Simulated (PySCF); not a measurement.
## Electron correlation in Rn (radon, neutral)

[Rn], closed-shell 1S. All numbers are calculated (PySCF 2.14, a scalar-relativistic core potential, in cc-pVTZ-PP with ECP60MDF). Frozen: 5s2 5p6 5d10; 8 electrons correlated.

MP2 pair energies summed by pair of shells (mhartree):

| pair | energy | share (%) |
| --- | --- | --- |
| 6p-6p | -92.54 | 73.3 |
| 6s-6p | -28.82 | 22.8 |
| 6s-6s | -4.86 | 3.9 |

Total MP2 correlation energy: -126.23 mhartree.

Same-spin part -31.28 and opposite-spin part -94.95 mhartree; SCS-MP2 scales them by 1/3 and 6/5 to -124.37 mhartree.

| level | correlation energy (mhartree) |
| --- | --- |
| CCSD | -139.67 |
| (T) | -3.90 |
| CCSD(T) | -143.57 |

Diagnostics: T1 = 0.0040, D1 = 0.0088, largest double amplitude 0.042.

Q: Is a single reference adequate?

A: Yes, within this model without spin-orbit coupling: T1 lies below 0.03 and no double amplitude reaches 0.07.

Timing: of two timed runs behind this, the shorter needed 0.02 s of wall time and the longer 0.13 s, on one thread of Arm Neoverse V1. The hosts were shared with other jobs, which can slow a run. Work shared with other runs, such as the integrals, isn't counted.
